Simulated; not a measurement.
Reaction (formal exchange of groups at the Si–O bond): `BO[SiH2]C#C` + `[GaH3]` → `C#C[SiH2][GaH2]` + `BO`

Computed with an electronic-structure code on PBE0-D4/def2-TZVP structures; ΔE is electronic, products minus reactants. CCSD(T)/CBS is the MP2 limit (def2-TZVPP, def2-QZVPP) plus CCSD(T) − MP2 in def2-TZVPP, frozen cores. This one scheme is used for every species. Functionals use def2-TZVPP. B3LYP here is the variant with VWN-RPA as its local correlation; programs differ in this. For Ga outer-core shells are correlated without core-valence functions, which leaves a few kJ/mol of doubt a bond. Scalar relativity is left out up to krypton. One conformer a species, not always the lowest.

`BO[SiH2]C#C`:

Cartesian coordinates in Å:
```
B 1.675 -1.385 -0.429
O 1.183 -0.133 -0.347
Si -0.304 0.488 -0.716
C -1.153 0.940 0.828
C -1.738 1.244 1.837
H 0.986 -2.276 -0.853
H 2.805 -1.570 -0.075
H -0.093 1.701 -1.534
H -1.110 -0.520 -1.444
H -2.251 1.512 2.733
```

`[GaH3]`:

Cartesian coordinates in Å:
```
Ga 0.000 0.000 0.001
H -0.906 -1.278 -0.082
H -0.626 1.421 -0.224
H 1.532 -0.143 0.305
```

`C#C[SiH2][GaH2]`:

Cartesian coordinates in Å:
```
C 0.427 1.673 1.949
C 0.157 0.663 1.345
Si -0.239 -0.820 0.358
Ga -0.065 -0.385 -2.013
H 0.664 2.560 2.489
H -1.617 -1.262 0.711
H 0.695 -1.910 0.757
H 0.392 1.013 -2.563
H -0.413 -1.532 -3.033
```

`BO`:

Z-matrix (Å, degrees):
```
B
O 1 1.348
H 1 1.196 2 116.8
H 1 1.202 2 120.7 3 -180.0
H 2 0.961 1 113.5 3 180.0
```

| level | ΔE (kcal/mol) | difference from CCSD(T)/CBS |
| --- | --- | --- |
| revPBE-D4 | 10.9 | -5.1 |
| BLYP-D4 | 14.6 | -1.4 |
| B3LYP-D4 | 15.9 | -0.1 |
| ωB97X-V | 16.4 | 0.4 |
| BLYP | 14.4 | -1.6 |
| r2SCANh | 15.3 | -0.7 |
| r2SCAN0 | 15.7 | -0.3 |
| LC-ωPBE | 14.9 | -1.1 |
| HF/def2-SVP | 18.9 | 2.9 |
| CCSD/def2-SVP | 14.2 | -1.8 |
| CCSD(T)/def2-SVP | 13.7 | -2.3 |
| MP2/def2-TZVPP | 17.4 | 1.4 |
| CCSD/def2-TZVPP | 16.9 | 0.9 |
| MP2/def2-QZVPP | 17.6 | 1.6 |
| HF/CBS(def2) | 23.4 | 7.4 |
| MP2/CBS(def2) | 17.3 | 1.3 |
| CCSD(T)/CBS | 16.0 | 0 |

Largest T1 diagnostic among the species: 0.014.

From BLYP to BHLYP (50 % exact exchange), in def2-TZVPP and without D4, ΔE moves by +4.4 kcal/mol. At CCSD(T), def2-SVP lies −2.3 kcal/mol from the extrapolated value and def2-TZVPP +0.1 kcal/mol. Leaving LDA and LC-ωPBE aside and taking each functional with its dispersion term where it has one, the values, not all of them listed here, spread over 8.0 kcal/mol, from PBE-D4 to BHLYP-D4. LDA lies +1.1 kcal/mol from PBE without D4.

CCSD(T)/CBS has its own doubt, a few kJ/mol and more with outer-core shells, so smaller differences from it don't rank the levels.

Wall-clock times of runs on species here (4 to 10 atoms): revPBE-D4/def2-TZVPP single point (4 runs), 0.55 to 3.3 s each; PBE0-D4/def2-TZVPP single point (4 runs), 0.65 to 5.5 s each; CCSD(T)/def2-SVP single point (4 runs), 0.3 to 7.5 s each; wB97X-V/def2-TZVPP single point (4 runs), 2 to 14 s each; MP2/def2-QZVPP single point (2 runs), 23 to 35 s each; PBE0-D4/def2-TZVP vibrational analysis (4 runs), 13 s to 3.6 min each. They ran on 2 threads of Arm Neoverse V1 or Intel Xeon Platinum 8488C (where recorded). Some hosts were shared, and the program was a development build.
